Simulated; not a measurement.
System: C6H12 (charge 0, singlet). SMILES: C/C=C\C(C)C

Atoms: C1, C2, C3, C4, C5, C6, H7, H8, H9, H10, H11, H12, H13, H14, H15, H16, H17, H18. Bonds: C1-C2, C1-H7, C1-H8, C1-H9, C2-C3, C2-H10, C3-C4, C3-H11, C4-C5, C4-C6, C4-H12, C5-H13, C5-H14, C5-H15, C6-H16, C6-H17, C6-H18.

Optimised bond lengths (Å) and angles (degrees) at several levels: HF/def2-TZVP with the program; SVWN5/def2-TZVP with the program; r2SCAN/def2-TZVP with the program; PBE0/def2-TZVP with the program; wB97X-V/def2-TZVP with the program.

| coordinate | HF/def2-TZVP | SVWN5/def2-TZVP | r2SCAN/def2-TZVP | PBE0/def2-TZVP | wB97X-V/def2-TZVP |
|---|---|---|---|---|---|
| C1-C2 | 1.502 | 1.479 | 1.494 | 1.492 | 1.502 |
| C1-H7 | 1.080 | 1.101 | 1.090 | 1.090 | 1.091 |
| C1-H8 | 1.086 | 1.104 | 1.095 | 1.095 | 1.095 |
| C2-C3 | 1.319 | 1.332 | 1.334 | 1.330 | 1.331 |
| C2-H10 | 1.078 | 1.098 | 1.089 | 1.088 | 1.090 |
| C3-C4 | 1.507 | 1.485 | 1.500 | 1.498 | 1.506 |
| C3-H11 | 1.080 | 1.101 | 1.091 | 1.090 | 1.092 |
| C4-C5 | 1.532 | 1.515 | 1.532 | 1.527 | 1.533 |
| C2-C1-H7 | 113.1 | 112.6 | 113.0 | 113.0 | 112.9 |
| C2-C1-H8 | 110.3 | 111.1 | 110.7 | 110.7 | 110.5 |
| H7-C1-H8 | 108.0 | 107.8 | 107.9 | 107.9 | 108.0 |
| H8-C1-H9 | 106.9 | 106.0 | 106.3 | 106.4 | 106.8 |
| C1-C2-C3 | 128.6 | 126.9 | 127.8 | 127.9 | 127.7 |
